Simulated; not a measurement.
Reactions of `FB(Cl)Cl`.

Program: an electronic-structure code. Geometries: PBE0-D4/def2-TZVP. ΔE: electronic, gas phase. CCSD(T)/CBS is the MP2 limit (def2-TZVPP, def2-QZVPP) plus CCSD(T) − MP2 in def2-TZVPP, frozen cores. This one scheme is used for every species. Functionals use def2-TZVPP. Elements past krypton have def2 core potentials. For Ge, I, Sb, Se, Sn outer-core shells are correlated without core-valence functions, which leaves a few kJ/mol of doubt a bond. Scalar relativity is left out up to krypton. Each species was taken in one conformer, which may not be the lowest.

```json
{"reaction": "`FB(Cl)Cl` + `C=N` → `C=NB(F)Cl` + HCl", "CCSD(T)/CBS(def2) (kJ/mol)": "6"}
{"reaction": "`FB(Cl)Cl` + `OC[SiH2][SeH]` → `FB(Cl)[SeH]` + `OC[SiH2]Cl`", "CCSD(T)/CBS(def2) (kJ/mol)": "?"}
{"reaction": "`FB(Cl)Cl` + `CC[O][Sb]([SiH3])[Cl]` → `CCOB(Cl)Cl` + `[F][Sb]([SiH3])[Cl]`", "CCSD(T)/CBS(def2) (kJ/mol)": "-27"}
{"reaction": "`FB(Cl)Cl` + `CCO` → `CCOB(Cl)Cl` + H–F", "CCSD(T)/CBS(def2) (kJ/mol)": "?"}
{"reaction": "`FB(Cl)Cl` + HI → `ClB(Cl)I` + H–F", "CCSD(T)/CBS(def2) (kJ/mol)": "73"}
{"reaction": "`FB(Cl)Cl` + `C[SiH2][CH2][AlH2]` → `C[SiH2]B(F)Cl` + `[AlH2][CH2]Cl`", "CCSD(T)/CBS(def2) (kJ/mol)": "182"}
{"reaction": "`FB(Cl)Cl` + `Cl[SiH2]B1CN1` → `ClB(Cl)B1CN1` + `F[SiH2]Cl`", "CCSD(T)/CBS(def2) (kJ/mol)": "-15"}
{"reaction": "`FB(Cl)Cl` + `C[O][SnH2][Se]C` → `C[Se]B(Cl)Cl` + `C[O][SnH2][F]`", "CCSD(T)/CBS(def2) (kJ/mol)": "76"}
{"reaction": "`FB(Cl)Cl` + `[CH3][GeH]([NH2])[OH]` → `ClBCl` + `[NH2][GeH]([OH])[CH2]F`", "CCSD(T)/CBS(def2) (kJ/mol)": "247"}
{"reaction": "`FB(Cl)Cl` + `CCC(C)O` → `CCB(F)Cl` + `CC(O)Cl`", "CCSD(T)/CBS(def2) (kJ/mol)": "?"}
```

(1) Fill in the missing values. (An estimate is asked.)

Largest T1 diagnostic: 0.014, for `[F][Sb]([SiH3])[Cl]`.

Answers

(1) The calculation gave: `FB(Cl)Cl` + `OC[SiH2][SeH]` → `FB(Cl)[SeH]` + `OC[SiH2]Cl`: -20.8 kJ/mol; `FB(Cl)Cl` + `CCO` → `CCOB(Cl)Cl` + H–F: -12.7 kJ/mol; `FB(Cl)Cl` + `CCC(C)O` → `CCB(F)Cl` + `CC(O)Cl`: +77.7 kJ/mol.

Wall-clock times of runs on species here (2 to 15 atoms): PBE0-D4/def2-TZVPP single point (29 runs), 0.15 to 39 s each on 2 to 4 threads, plus one NVIDIA H100 GPU for 2 of the runs; PBE0-D4/def2-TZVP vibrational analysis (25 runs), 1.2 s to 4.2 min each on 2 to 4 threads, plus one NVIDIA H100 GPU for one of the runs. They ran on various AMD EPYC, Arm Neoverse and Intel Xeon processors (where recorded). Some hosts and some GPUs were shared, and the program was a development build.
